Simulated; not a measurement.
Values are calculated unless marked as measured or tabulated.
Species: In19+. Configuration: [Ar] 3d10 4s2.

Level of theory: non-relativistic Kohn-Sham, PBE, spin-polarised, spherical densities, point nucleus; relativity is left out, which matters for an element this heavy (a radial shooting solver on a logarithmic mesh with Libxc functionals).

Energy parts (eV):
| part | energy |
|---|---|
| total | -152238.856 |
| kinetic | 152197.212 |
| electron-nucleus | -345643.872 |
| Hartree | 44961.771 |
| exchange-correlation | -3753.966 |

Orbitals (lengths in bohr, moments of r in powers of bohr; r(max) is where P^2 peaks):
| orbital | occ. | eigenvalue (eV) | <1/r> | r(max) | <r^4> |
|---|---|---|---|---|---|
| 1s | 2 | -27330.12 | 48.48 | 0.02056 | 4.207e-06 |
| 2s | 2 | -4446.166 | 11.08 | 0.1139 | 0.0007580 |
| 2p | 6 | -4189.039 | 11.08 | 0.08919 | 0.0004971 |
| 3s | 2 | -1237.542 | 4.026 | 0.3257 | 0.03178 |
| 3p | 6 | -1132.329 | 3.952 | 0.3118 | 0.03062 |
| 3d | 10 | -938.9735 | 3.818 | 0.2553 | 0.02507 |
| 4s | 2 | -536.1193 | 1.850 | 0.7339 | 0.5782 |

The highest occupied level is 4s at -536.12 eV. For comparison, the ionisation energy in NIST's Atomic Spectra Database is 560 eV (theoretical). In exact Kohn-Sham theory the highest level is minus the ionisation energy, but local and semilocal functionals leave it too shallow, through self-interaction and a potential that decays too fast; potentials with the right tail come closer. The density falls to 0.001 e/bohr^3 at r = 1.60 bohr. Virial ratio -V/T = 2.00027. The electron density at the nucleus is 8.289e+04 e/bohr^3.

The run behind this needed 0.13 s on one thread (processor not recorded).
